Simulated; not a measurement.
The numbers below are computed, except where a source is named.
All-electron atom: Hs2+ in [Rn] 5f14 6d5 7s1.

Level of theory: Dirac Kohn-Sham, PBE, spin-unpolarised, spherical densities, finite nucleus; open shells fill j = l - 1/2 first; Fermi nuclear charge, rms radius 5.97 fm (estimated from 0.836 A^(1/3) + 0.57 fm) (a radial shooting solver on a logarithmic mesh with Libxc functionals).

Energy parts (eV):
total: -1166288.81
kinetic: 1601223.95
electron-nucleus: -3169183.90
Hartree: 419418.53
exchange-correlation: -17747.39

Orbitals (lengths in bohr, moments of r in powers of bohr; <r^-3> diverges for s and p1/2):
orbital  occ.  eigenvalue (eV)       <r^4>      <r^2>   <1/r>  <r^-3>  small-component weight
1s1/2       2        -173491.4   7.873e-08  0.0001601   169.8       -                1.88e-01
2s1/2       2        -34640.48   9.692e-06   0.002289   44.90       -                4.59e-02
2p1/2       2        -33691.69   5.157e-06   0.001497   45.29       -                4.64e-02
2p3/2       4        -24859.75  0.00001385   0.002647   27.52   64350                3.59e-02
3s1/2       2        -9191.482   0.0003470    0.01503   15.89       -                1.61e-02
3p1/2       2        -8732.751   0.0002824    0.01319   15.89       -                1.61e-02
3p3/2       4        -6615.563   0.0005761    0.01917   11.16   17180                1.30e-02
3d3/2       4        -5895.723   0.0003495    0.01409   11.06    3105                1.29e-02
3d5/2       6        -5517.448   0.0004208    0.01562   10.30    2133                1.22e-02
4s1/2       2        -2576.979    0.006579    0.06781   6.783       -                6.19e-03
4p1/2       2        -2355.523    0.006393    0.06607   6.698       -                6.11e-03
4p3/2       4        -1761.462     0.01185    0.09053   5.086    4945                4.91e-03
4d3/2       4        -1415.393     0.01140    0.08657   4.917   867.7                4.69e-03
4d5/2       6        -1315.779     0.01329    0.09368   4.647   575.7                4.43e-03
4f5/2       6        -860.5726     0.01128    0.08149   4.427   154.5                4.08e-03
4f7/2       8        -831.7343     0.01212    0.08465   4.326   140.9                3.97e-03
5s1/2       2        -651.7018     0.09906     0.2669   3.118       -                2.28e-03
5p1/2       2        -555.0747      0.1099     0.2790   3.013       -                2.17e-03
5p3/2       4        -390.5175      0.2050     0.3808   2.387    1361                1.69e-03
5d3/2       4        -249.5295      0.2852     0.4395   2.177   212.0                1.46e-03
5d5/2       6        -225.7760      0.3375     0.4777   2.066   137.5                1.36e-03
5f5/2       6         -63.2860      0.9663     0.7394   1.649   25.05                9.12e-04
5f7/2       8         -58.7967       1.083     0.7794   1.604   22.31                8.72e-04
6s1/2       2        -122.2187       1.971      1.180   1.346       -                6.23e-04
6p1/2       2         -89.7351       2.795      1.387   1.229       -                5.31e-04
6p3/2       4         -59.2120       6.303      2.068  0.9601   233.7                3.57e-04
6d3/2       4         -23.9004       24.93      3.884  0.6971   20.73                1.88e-04
6d5/2       1         -21.6727       32.20      4.407  0.6509   12.57                1.64e-04
7s1/2       1         -23.4992       72.30      7.055  0.5074       -                1.04e-04
7p1/2       0         -16.6665       142.4      9.812  0.4265       -                7.35e-05
7p3/2       0         -13.1110       293.4      14.22  0.3486   28.34                5.18e-05

The highest occupied level is 6d5/2 at -21.673 eV. Summed over all electrons, <r^2> = 61.32 bohr^2, which gives a Langevin (diamagnetic) susceptibility term of -48.6 x 10^-6 cm^3/mol. The electron density at the nucleus is 2.46e+07 e/bohr^3. For comparison, the ionisation energy in NIST's Atomic Spectra Database is 29.3 eV (semi-empirical). In exact Kohn-Sham theory the highest level is minus the ionisation energy, but local and semilocal functionals leave it too shallow, through self-interaction and a potential that decays too fast; potentials with the right tail come closer. The density falls to 0.001 e/bohr^3 at r = 3.98 bohr.

Beside tabulated values, note that spin-unpolarised runs miss the spin-polarisation part of the exchange energy of open shells.

Run time: the run behind this took 0.28 s of wall time on one thread (processor not recorded).
